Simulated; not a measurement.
Reactions of `NB(S)O[SiH3]`.

Program: an electronic-structure code. Geometries: PBE0-D4/def2-TZVP. ΔE: electronic, gas phase. CCSD(T)/CBS adds triple-zeta CCSD(T) − MP2 to the extrapolated MP2 energy (def2 sets, frozen cores). This one scheme is used for every species. One conformer a species, not always the lowest.

Task: Order these by ΔE at CCSD(T)/CBS, lowest first. (Best estimate.)
A. `NB(S)O[SiH3]` + CH₃OH → `COB(N)S` + `O[SiH3]`
B. `NB(S)O[SiH3]` + HCl → `NB(Cl)O[SiH3]` + H₂S
C. `NB(S)O[SiH3]` + `B[SiH2][SiH3]` → `NBS` + `B[SiH]([SiH3])O[SiH3]`

Result: B (-26.5 kJ/mol), A (+3.9 kJ/mol), C (+13.3 kJ/mol).

Largest T1 diagnostic: 0.014, for `B[SiH2][SiH3]`.

Wall-clock times of runs on species here: PBE0-D4/def2-TZVP vibrational analysis (9 runs), 1.5 s to 2.3 min each. They ran on 2 to 4 threads of AMD EPYC 7R13 or Arm Neoverse V1 (where recorded), plus one NVIDIA H100 GPU for one of the runs. Some shared hosts and GPUs; development build.
